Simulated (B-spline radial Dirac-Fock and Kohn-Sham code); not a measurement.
## How core holes in Np⁺ decay

System: Np⁺ in the configuration [Rn] 5f4 6d1 7s1.

Input of the calculation (task.json; shells as n, l, electrons):

```json
{"items": [{
  "Z": 93,
  "q": 1,
  "cfg": [[1, 0, 2], [2, 0, 2], [2, 1, 6], [3, 0, 2], [3, 1, 6], [3, 2, 10], [4, 0, 2], [4, 1, 6], [4, 2, 10], [4, 3, 14], [5, 0, 2], [5, 1, 6], [5, 2, 10], [5, 3, 4], [6, 0, 2], [6, 1, 6], [6, 2, 1], [7, 0, 1]],
  "A": 237,
  "rrms": 5.7436,
  "do": ["binding", "quiet", "decay"],
  "holes": ["K", "L1", "L2", "L3", "M1", "M2", "M3", "M4", "M5", "N1", "N2", "N3", "N4", "N5", "N6", "N7"]
}]}
```

Run with: `python xray_run.py task.json out`

The computed values come from a radial atomic solver: one-electron (LDA, Dirac) transition rates at Dirac-Fock energies.

Partial widths are in eV. Coster-Kronig decay leaves a hole in the same principal shell; its rates are the weakest part of the model, often 1.5 to 2.5 times too large and more for N holes. Holes without an open Auger channel, or with an unreliable SCF state, are not listed.

```
hole  radiative  Auger  Coster-Kronig  total  fluorescence yield  lifetime (fs)
   K       94.9   2.09              0   97.0               0.978        0.00679
  L1       2.60   2.26           11.6   16.4               0.158         0.0401
  L2       4.47   3.12           1.17   8.76               0.510         0.0751
  L3       3.76   4.64              0   8.41               0.448         0.0783
  M1      0.123   1.67           17.8   19.6             0.00629         0.0336
  M2      0.134   1.77           13.1   15.0             0.00895         0.0440
  M3      0.150   2.48           8.34   11.0              0.0136         0.0600
  M4      0.194   3.40          0.289   3.88                   ?              ?
  M5      0.179   3.64              0   3.82              0.0469          0.173
  N1    0.00722  0.452           14.2   14.7            0.000491         0.0448
  N2    0.00903  0.487           12.3   12.8            0.000703         0.0513
  N3    0.00637  0.551           9.38   9.94            0.000641         0.0662
  N4    0.00433  0.669           5.72   6.39            0.000678          0.103
  N5    0.00334  0.765           5.28   6.04            0.000552          0.109
  N6   0.000135  0.293              0  0.293            0.000460           2.25
  N7   0.000122  0.338              0  0.338            0.000361           1.95
```

Question: What are the fluorescence yield and the lifetime of the M4 hole?

Answer: The yield is the radiative width over the total, 0.0499, and the lifetime is ħ/Γ = 0.170 fs.
